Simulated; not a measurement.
Cf+, 97 electrons, occupied as [Rn] 5f10 7s1 (the NIST ground configuration). All-electron calculation, Dirac Kohn-Sham, PW91, spin-unpolarised, spherical densities, point nucleus; open shells are shared between the two j in proportion to 2j + 1. Program: a radial shooting solver on a logarithmic mesh with Libxc functionals.

Unscreened Slater integrals over Kohn-Sham orbitals (hartree). Large and small components are both included.

F0(7s1/2,7s1/2): 0.25208
F0(7s1/2,5f7/2): 0.31853
G3(7s1/2,5f7/2): 0.019981
F0(7s1/2,5f5/2): 0.31962
G3(7s1/2,5f5/2): 0.018244
F0(7s1/2,6p3/2): 0.30771
G1(7s1/2,6p3/2): 0.039942
F0(5f7/2,5f7/2): 0.75518
F2(5f7/2,5f7/2): 0.36609
F4(5f7/2,5f7/2): 0.23654
F6(5f7/2,5f7/2): 0.17285
F0(5f7/2,5f5/2): 0.76913
F2(5f7/2,5f5/2): 0.37372
F4(5f7/2,5f5/2): 0.24177
G2(5f7/2,5f5/2): 0.37314
G4(5f7/2,5f5/2): 0.24147
G6(5f7/2,5f5/2): 0.17657
F0(5f7/2,6p3/2): 0.58872
F2(5f7/2,6p3/2): 0.25232
G2(5f7/2,6p3/2): 0.16575
G4(5f7/2,6p3/2): 0.12099
F0(5f5/2,5f5/2): 0.78374
F2(5f5/2,5f5/2): 0.38210
F4(5f5/2,5f5/2): 0.24759
F0(5f5/2,6p3/2): 0.59497
F2(5f5/2,6p3/2): 0.25037
G2(5f5/2,6p3/2): 0.15841
G4(5f5/2,6p3/2): 0.11659
F0(6p3/2,6p3/2): 0.51925
F2(6p3/2,6p3/2): 0.28228

The run behind this took 0.23 s of wall time on one thread (processor not recorded).
